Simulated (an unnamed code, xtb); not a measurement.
Molecule: TeCl$_{4}$, charge 0, multiplicity 1. SMILES: [Te](Cl)(Cl)(Cl)Cl

Atoms: Te1, Cl2, Cl3, Cl4, Cl5. Bonds: Te1-Cl2, Te1-Cl3, Te1-Cl4, Te1-Cl5.

Optimised bond lengths (Å) and angles (degrees) at several levels: GFN-FF with xtb; GFN1-xTB with xtb; GFN2-xTB with xtb; B3LYP-D3(BJ)/def2-TZVP with the unnamed code.

| coordinate | GFN-FF | GFN1-xTB | GFN2-xTB | B3LYP-D3(BJ)/def2-TZVP |
|---|---|---|---|---|
| Te1-Cl2 | 2.311 | 2.297 | 2.311 | 2.325 |
| Te1-Cl3 | 2.307 | 2.441 | 2.449 | 2.463 |
| Cl2-Te1-Cl3 | 93.7 | 89.2 | 85.2 | 90.1 |
| Cl2-Te1-Cl4 | 96.0 | 102.6 | 108.0 | 100.2 |
| Cl3-Te1-Cl5 | 169.0 | 177.6 | 163.9 | 179.8 |
